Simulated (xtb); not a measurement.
F$_{6}$Ga$_{2}$, singlet, geometry from GFN2-xTB (such geometries of metal compounds can be far from the true shape), atoms displaced at random by about 0.06 Å a coordinate; GFN2-xTB (xtb).

A correct input:

Here is a job for xtb.
```
$ xtb mol.xyz --gfn 2 --chrg 0 --uhf 0 --opt --json

# file mol.xyz
8

Ga     1.46531000     0.05088066    -0.01822895
Ga    -1.49991194    -0.04528845     0.02948580
F      0.10969176     1.30391113     0.05907672
F      2.14985309     0.06885174     1.54551462
F      2.24042375     0.03314907    -1.58833756
F     -0.05281849    -1.22307860     0.05879936
F     -2.18452291    -0.05202547     1.52067360
F     -2.28760678     0.10773079    -1.52287628
```

It converges to -31.13212 Eh.

Edit:
```diff
-$ xtb mol.xyz --gfn 2 --chrg 0 --uhf 0 --opt --json
+$ xtb mol.xyz --gfn 3 --chrg 0 --uhf 0 --opt --json
```

Q: What does the program do after this edit?

A: --gfn 3 names no method. The program accepts it and gives the same energy as the correct input, -31.13212 Eh, so here the slip does no harm.

Edit:
```diff
-$ xtb mol.xyz --gfn 2 --chrg 0 --uhf 0 --opt --json
+$ xtb mol.xyz --gfn 2 --chrg 0 --uhf 0 --opt --charge=0 --json
```

Q: What happens when this is run?

A: An option is misspelt. The program ignores the option; the run is otherwise unchanged.

Edit:
```diff
-$ xtb mol.xyz --gfn 2 --chrg 0 --uhf 0 --opt --json
+$ xtb mol.xyz --gfn 2 --chrg 0 --uhf 0 --opt --cycles 2 --json
```

Q: What does the program do after this edit?

A: --cycles 2 stops the optimiser early. The run doesn't converge: `*** FAILED TO CONVERGE GEOMETRY OPTIMIZATION IN 2 ITERATIONS ***`.
